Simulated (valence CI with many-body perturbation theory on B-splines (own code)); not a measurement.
## At⁷⁰⁺: E2, M1 decay

Calculated by configuration interaction combined with many-body perturbation theory (CI+MBPT): five valence electrons over a frozen Dirac-Fock core [Ne], radial functions for each j: 11 s, 11 p, 10 d, 8 f, 5 g, 2 h, with the one-electron correlation potential Σ1 (screened to all orders), the two-electron term Σ2, the three-electron term Σ3, Breit, model QED; selected single and double excitations, second order for the rest, scaled by the run's own slope (own B-spline code, finite nucleus).

The last digits are not significant, and no measured levels were compared; by estimate large intervals hold to a few tenths of a per cent, small ones and those within an open d or f shell to about a per cent. Among the levels kept, up to 3200 cm⁻¹ of a level comes from second order outside the variational space, and about a tenth of that is noise between levels of different J, which matters for small intervals.

Lines 1 to 27 of 27 in falling wavelength, among levels below 2224.2 eV, chosen from the decays that carry over 1 % of a level's rate. Wavelengths and rates use the calculated energies. Electric multipoles are in the length gauge, E1 and E2 with the static RPA response of the core. Weak lines are less certain than strong ones. Lines between different terms over intervals too small for the method are left out, as are lines whose strength nearly cancels.

Levels are named by their leading jj configuration (3d3/2^4 stands for four electrons in 3d with j = 3/2), which in mixed levels can hold well under half, so a name can repeat and another be missing. Letters in brackets count levels of one name in rising energy.

```tsv
λ vac (Å)	Upper	Lower	Type	A (s⁻¹)	Branch %
79.77	(3s^2 3p1/2 3p3/2 3d5/2) J=9/2	(3s^2 3p1/2 3p3/2 3d3/2) J=7/2	M1	2.15e+07	28.4
18.93	(3s^2 3p3/2^2 3d5/2) J=7/2	(3s^2 3p1/2 3p3/2 3d5/2) J=7/2 [b]	M1	2.69e+08	1.7
18.87	(3s^2 3p3/2^2 3d5/2) J=9/2	(3s^2 3p1/2 3p3/2 3d5/2) J=7/2 [b]	M1	8.20e+08	7.7
18.78	(3s^2 3p1/2 3p3/2 3d5/2) J=7/2 [a]	(3s^2 3p1/2^2 3d5/2) J=5/2	M1	1.70e+09	45.6
18.36	(3s^2 3p1/2 3p3/2 3d5/2) J=9/2	(3s^2 3p1/2^2 3d5/2) J=5/2	E2	5.42e+07	71.5
18.33	(3s^2 3p1/2 3p3/2 3d3/2) J=5/2 [a]	(3s^2 3p1/2^2 3d3/2) J=3/2	M1	9.33e+08	6.6
18.25	(3s^2 3p3/2^2 3d5/2) J=7/2	(3s^2 3p1/2 3p3/2 3d5/2) J=5/2 [a]	M1	1.41e+09	8.8
18.22	(3s^2 3p1/2 3p3/2^2) J=3/2	(3s^2 3p1/2^2 3p3/2) J=3/2	M1	2.91e+09	98.7
18.22	(3s^2 3p1/2 3p3/2^2) J=3/2	(3s^2 3p1/2^2 3p3/2) J=3/2	E2	3.03e+07	1.0
18.21	(3s^2 3p1/2 3p3/2 3d3/2) J=1/2 [a]	(3s^2 3p1/2^2 3d3/2) J=3/2	M1	1.86e+09	10.5
18.17	(3s^2 3p3/2^2 3d5/2) J=5/2 [a]	(3s^2 3p1/2 3p3/2 3d5/2) J=3/2 [b]	M1	1.06e+09	10.2
18.15	(3s^2 3p3/2^3) J=3/2	(3s^2 3p1/2 3p3/2^2) J=1/2	M1	7.23e+08	3.3
18.11	(3s^2 3p3/2^2 3d5/2) J=7/2	(3s^2 3p1/2 3p3/2 3d5/2) J=9/2	M1	3.41e+08	2.1
18.06	(3s^2 3p3/2^2 3d5/2) J=9/2	(3s^2 3p1/2 3p3/2 3d5/2) J=9/2	M1	1.22e+09	11.4
17.94	(3s^2 3p1/2 3p3/2 3d3/2) J=7/2	(3s^2 3p1/2^2 3d3/2) J=3/2	E2	6.49e+07	2.2
17.87	(3s^2 3p1/2 3p3/2^2) J=5/2	(3s^2 3p1/2^2 3p3/2) J=3/2	M1	4.91e+08	28.6
17.87	(3s^2 3p1/2 3p3/2^2) J=5/2	(3s^2 3p1/2^2 3p3/2) J=3/2	E2	1.12e+08	6.5
17.72	(3s^2 3p3/2^2 3d5/2) J=7/2	(3s^2 3p1/2 3p3/2 3d5/2) J=7/2 [a]	M1	9.35e+08	5.8
17.67	(3s^2 3p3/2^3) J=3/2	(3s^2 3p1/2 3p3/2^2) J=5/2	M1	7.80e+08	3.6
17.67	(3s^2 3p3/2^2 3d5/2) J=9/2	(3s^2 3p1/2 3p3/2 3d5/2) J=7/2 [a]	M1	9.60e+08	9.0
17.40	(3s^2 3p1/2 3p3/2^2) J=1/2	(3s^2 3p1/2^2 3p3/2) J=3/2	M1	1.59e+09	92.2
17.40	(3s^2 3p1/2 3p3/2^2) J=1/2	(3s^2 3p1/2^2 3p3/2) J=3/2	E2	9.04e+07	5.3
17.34	(3s^2 3p3/2^3) J=3/2	(3s^2 3p1/2 3p3/2^2) J=3/2	M1	3.16e+09	14.4
17.29	(3s^2 3p3/2^2 3d5/2) J=5/2 [a]	(3s^2 3p1/2 3p3/2 3d5/2) J=5/2 [a]	M1	2.16e+08	2.1
17.19	(3s^2 3p3/2^2 3d5/2) J=5/2 [a]	(3s^2 3p1/2 3p3/2 3d5/2) J=3/2 [a]	M1	2.82e+08	2.7
16.81	(3s^2 3p3/2^2 3d5/2) J=5/2 [a]	(3s^2 3p1/2 3p3/2 3d5/2) J=7/2 [a]	M1	1.70e+09	16.5
10.40	(3s 3p1/2^2 3d3/2^2) J=5/2	(3s^2 3p1/2^2 3d3/2) J=3/2	E2	1.22e+09	1.0
```

Run time: the run behind this took 2.6 min (wall time) on one thread of Arm Neoverse V1. The host was shared with other jobs.
